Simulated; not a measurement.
Q: The lawrencium ion Lr9+ is in [Rn] 5f8. Method: scalar-relativistic Kohn-Sham, BLYP, spin-polarised, spherical densities, finite nucleus; Fermi nuclear charge, rms radius of each element as measured or else 0.836 A^(1/3) + 0.57 fm; computed with a radial shooting solver on a logarithmic mesh with Libxc functionals. Open shells are filled with parallel spins first. One electron is removed from 6s, 5f, 6p, 5d in turn, with full relaxation. Which removal costs least, and what does each cost?

A: 6p 164.60 eV; 5f 168.21 eV; 6s 216.49 eV; 5d 323.40 eV. The 6p electron leaves first.

Run times: 5 timed runs behind this took 0.48 to 0.51 s of wall time each (median 0.49 s), on one thread (processor not recorded).
